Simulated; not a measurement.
Valence configurations of Rf (all share [Rn]). Method: scalar-relativistic Kohn-Sham, LDA (Slater exchange, Perdew-Wang correlation), spin-unpolarised, spherical densities, finite nucleus; Fermi nuclear charge, rms radius 5.95 fm (estimated from 0.836 A^(1/3) + 0.57 fm); computed with a radial shooting solver on a logarithmic mesh with Libxc functionals. Energies are relative to 5f14 6d2 7s2; eigenvalues in eV.

| valence | E (eV) | e(5f) | e(6d) | e(7p) | e(7s) |
|---|---|---|---|---|---|
| 5f14 6d2 7s2 | 0.000 | -17.568 | -2.339 | - | -6.012 |
| 5f14 6d1.5 7s2 7p0.5 | 0.662 | -18.989 | -3.303 | -1.723 | -6.782 |
| 5f14 6d2 7s1.5 7p0.5 | 2.421 | -18.510 | -3.075 | -1.698 | -6.645 |
| 5f14 6d3 7s1 | 3.732 | -16.880 | -2.064 | - | -5.860 |
| 5f14 6d2 7s1 7p1 | 4.946 | -19.406 | -3.764 | -2.063 | -7.222 |
| 5f14 6d3.5 7s0.5 | 5.639 | -16.613 | -1.975 | - | -5.818 |
| 5f14 6d4 | 7.567 | -16.389 | -1.913 | - | - |
| 5f13 6d2 7s2 7p1 | 19.945 | -25.801 | -5.421 | -2.230 | -8.055 |
| 5f12 6d2 7s2 7p2 | 47.475 | -34.523 | -8.841 | -3.117 | -10.076 |
| 5f12 6d1 7s2 7p3 | 53.992 | -38.001 | -11.188 | -3.877 | -11.596 |

NIST lists [Rn] 5f14 6d2 7s2 as the ground configuration; this level of theory agrees among the configurations tried. The energies are those of spherical spin-averaged densities, not of single terms.

Cost: 10 timed runs behind this took 0.19 to 0.22 s of wall time each (median 0.21 s), on one thread (processor not recorded).
